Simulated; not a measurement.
Results of a calculation; reference values are marked as such.
Q: All-electron atom: Db XIII in [Rn] 5f7 (the NIST ground configuration). Level of theory: non-relativistic Kohn-Sham, LDA (Slater exchange, Perdew-Wang correlation), spin-unpolarised, spherical densities, point nucleus; relativity is left out, which matters for an element this heavy (a radial shooting solver on a logarithmic mesh with Libxc functionals). Some entries of the table are withheld. Estimate them.

orbital,occ.,eigenvalue (hartree),r(max) (bohr)
1s,2,(1),0.009563
2s,2,-874.0633,0.05155
2p,6,-849.8385,0.03982
3s,2,-236.7033,0.1382
3p,6,-224.4691,0.1291
3d,10,-201.5312,0.10000
4s,2,(2),(3)
4p,6,-64.45706,0.2918
4d,10,-53.33279,0.2776
4f,14,-37.72441,0.2292
5s,2,-22.38700,0.5844
5p,6,-19.85581,0.5948
5d,10,-15.27612,(4)
5f,7,-9.48247,0.6662
6s,2,(5),1.135
6p,6,-7.85930,1.190
6d,0,-6.23157,1.325
7s,0,-4.66051,2.049

A: 
(1) 1s eigenvalue (hartree): -4864.171
(2) 4s eigenvalue (hartree): -70.37562
(3) 4s r(max) (bohr): 0.2962
(4) 5d r(max) (bohr): 0.6176
(5) 6s eigenvalue (hartree): -8.80909

Run time: the run behind this took 0.17 s (wall time) on one thread (processor not recorded).
